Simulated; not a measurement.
C3H6OZn can be A, `[CH3][Zn][CH2]C=O`, or B, `C=[C](C)[Zn][OH]`.

Calculated with an electronic-structure code (gas phase, PBE0-D4/def2-TZVP geometries, no zero-point term in ΔE). CBS: MP2 limit from def2 TZ/QZ plus the TZ coupled-cluster correction, frozen cores. DFT in def2-TZVPP. B3LYP here is the variant with VWN-RPA as its local correlation; programs differ in this. Scalar relativity is left out up to krypton. Each species was taken in one conformer, which may not be the lowest.

A:

```xyz
11

C     0.722   -1.609    1.699
Zn    0.257   -0.526    0.163
C    -0.182    0.568   -1.421
C    -0.879    1.775   -0.963
O    -0.350    2.806   -0.618
H     1.637   -1.240    2.168
H    -0.076   -1.582    2.445
H     0.882   -2.650    1.410
H    -0.800   -0.038   -2.087
H     0.778    0.812   -1.881
H    -1.989    1.684   -0.915
```

B:

```xyz
11

C    -0.766    1.289   -0.636
C    -0.308    0.150   -0.117
C    -1.256   -0.877    0.428
Zn    1.586   -0.144   -0.077
O     3.336   -0.450   -0.149
H    -1.835    1.501   -0.679
H    -0.118    2.060   -1.043
H    -1.150   -1.834   -0.091
H    -1.061   -1.078    1.486
H    -2.297   -0.553    0.331
H     3.870   -0.064    0.546
```

**Question.** Which is lower in electronic energy at CCSD(T)/CBS, and by how much? (Best estimate.)

**Answer.** Computed: B, by 7.4 kcal/mol.

**Question.** Give E(B) − E(A) in kcal/mol with B3LYP-D4, ωB97M-V, CCSD(T)/def2-TZVPP, r2SCAN-D4, B2PLYP, PBE-D4, B3LYP. (An estimate is asked.)

**Answer.** The program gave: B3LYP-D4 -4.0, ωB97M-V -4.0, CCSD(T)/def2-TZVPP -5.9, r2SCAN-D4 -3.2, B2PLYP -4.7, PBE-D4 -2.1, B3LYP -3.4. None reverses the order clearly.

Largest T1 diagnostic: 0.015.

In def2-TZVPP, CCSD(T) changes the Hartree–Fock value by −2.1 kcal/mol (the triples alone add +0.1 kcal/mol) and MP2 by −2.5 kcal/mol.

Wall-clock times of runs on species here (11 atoms): PBE-D4/def2-TZVPP single point (2 runs), 1.9 to 2.6 s each on 2 to 4 threads, plus one NVIDIA H100 GPU for one of the runs; B3LYP-D4/def2-TZVPP single point (2 runs), 1.9 to 4.9 s each on 2 to 4 threads, plus one NVIDIA H100 GPU for one of the runs; B97M-V/def2-TZVPP single point, 9 s on 4 threads; PBE0-D4/def2-TZVP vibrational analysis, 2.6 min on 4 threads. They ran on AMD EPYC 7R13 or Arm Neoverse V2. The hosts and some GPUs were shared, so the times are rough. The program was a development build.
